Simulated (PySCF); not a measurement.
A species of formula C7H11ClSi has this rotational fingerprint, computed with PBE0/pcSseg-1 in PySCF (dipole) on a GFN2-xTB geometry, gas phase:

- Rotational constants: A = 1429, B = 1082, C = 846.4 MHz
- Dipole components: |μa| = 1.63 D, |μb| = 0.17 D, |μc| = 0.37 D
- Inertial defect: -223.70 u·Å²
- κ: -0.19

Task: Which structure is it? (One computed conformer of each.)
A. `[CH:1]#[C:2][C@@H:3]1[CH2:4][CH2:5][SiH2:6][CH2:7][C@H:8]1[Cl:9]` with C2–C3–C4–C5 -59°, C3–C4–C5–Si6 -58°, C4–C5–Si6–C7 47°, C5–Si6–C7–C8 -46°
B. `[CH2:1]=[C:2]1[SiH2:3][CH2:4][C@H:5]1[C:6]1([Cl:7])[CH2:8][CH2:9]1` with C4–C5–C6–Cl7 -70°, C1–C2–Si3–C4 -163°, C2–Si3–C4–C5 -6°, Si3–C4–C5–C6 -112°, C5–C6–C8–C9 -111°
C. `[Cl:1][CH2:2][SiH2:3][C:4]1=[CH:5][C@H:6]1[CH:7]1[CH2:8][CH2:9]1` with Cl1–C2–Si3–C4 -63°, C2–Si3–C4–C5 -169°, C5–C6–C7–C8 -125°

Result: A. It is C#C[C@@H]1CC[SiH2]C[C@H]1Cl, an asymmetric top, point group C1. The candidates at the same level (rigid rotor, commonest isotopes):

```csv
SMILES,A (MHz),B (MHz),C (MHz),μa (D),μb (D),μc (D),Δ (u·Å²),point group,rotor
ClC[SiH2]C1=C[C@H]1C1CC1,1470,833.4,606.2,0.06,1.36,1.41,-116.40,C1,asymmetric top
C=C1[SiH2]C[C@H]1C1(Cl)CC1,1927,867.6,732.0,1.61,0.97,0.34,-154.32,C1,asymmetric top
C#C[C@@H]1CC[SiH2]C[C@H]1Cl,1429,1082,846.4,1.63,0.17,0.37,-223.70,C1,asymmetric top
```

`C=C1[SiH2]C[C@H]1C1(Cl)CC1` has A 35 % too high; `ClC[SiH2]C1=C[C@H]1C1CC1` has C 28 % too low. No structure here is proved a minimum.

Cost: 3 timed runs behind this (PBE0/pcSseg-1 NMR shielding; inputs of 20 atoms) took 78 s to 1.8 min of wall time each, on one thread of Arm Neoverse N1. The hosts were shared, so the times are rough.
